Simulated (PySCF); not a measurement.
The PySCF input:
```python
from pyscf import gto, scf, dft

mol = gto.M(
    atom='''
Si    1.08973843   -0.57099265    0.15543880
Si   -0.96008937    0.45684283   -0.11017245
H     1.98893461    0.44226541   -0.48189672
H    -1.79656936    1.60018563   -0.54775697
H    -2.00745197   -0.44435350    0.39592494
''',
    basis='6-31g*',
    charge=1,
    verbose=4,
)

mf = dft.RKS(mol)
mf.xc = 'tpss'
mf = mf.density_fit(auxbasis='def2-universal-jkfit')
mf.kernel()
mf.analyze()
```

### Question
What does this run give for the number of basis functions, HOMO-LUMO gap, nuclear repulsion energy, HOMO energy, total energy?

### Answer

| Quantity | Value |
|---|---|
| number of basis functions | 42 |
| HOMO-LUMO gap | 0.39 eV |
| nuclear repulsion energy | 67.2931 Eh |
| HOMO energy | -11.71 eV |
| total energy | -580.374645 Ha |

These values are for Si2H3+ held as a closed-shell singlet. With so small a gap, a triplet or an open-shell singlet may lie lower; this run tests neither.
